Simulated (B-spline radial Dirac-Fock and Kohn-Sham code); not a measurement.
In the model described below, an M3 (3p3/2) vacancy in the Cm³⁺ ion in the configuration [Rn] 5f7, inside a Watson sphere of charge -3 and radius 2.7 Å (a model of the Madelung potential; inside it an electron's potential energy is raised by 16.0 eV), lives for 0.057 fs, which corresponds to a natural width of 11.5 eV. Out of 1000 such holes, about 16 decay by emitting a photon, 751 by a Coster-Kronig transition that moves the hole within the M shell, and the rest by ordinary Auger emission. The strongest X-ray line is Mγ (M3-N5) at 3976.1 eV, with 54 % of the radiative rate. The strongest electron group is M3-M5N7 near 295 eV, with 30 % of the non-radiative rate. The Coster-Kronig yields by final subshell (the deeper hole where both stay in the shell) are M4 0.060, M5 0.691. Independent-particle models tend to overestimate Coster-Kronig rates.

Input file task.json (cfg lists n, l and occupation; rrms is the nuclear radius in fm):

```json
{"items": [{
  "Z": 96,
  "q": 3,
  "cfg": [[1, 0, 2], [2, 0, 2], [2, 1, 6], [3, 0, 2], [3, 1, 6], [3, 2, 10], [4, 0, 2], [4, 1, 6], [4, 2, 10], [4, 3, 14], [5, 0, 2], [5, 1, 6], [5, 2, 10], [5, 3, 7], [6, 0, 2], [6, 1, 6]],
  "A": 247,
  "rrms": 5.8153,
  "watson": [-3, 2.7],
  "do": ["binding", "quiet", "decay"],
  "holes": ["K", "L1", "L2", "L3", "M1", "M2", "M3", "M4", "M5", "N1", "N2", "N3", "N4", "N5", "N6", "N7"]
}]}
```

Run with: `python xray_run.py task.json out`

Method: one-electron (LDA, Dirac) transition rates at Dirac-Fock energies. Computed with an atomic code on a B-spline grid.
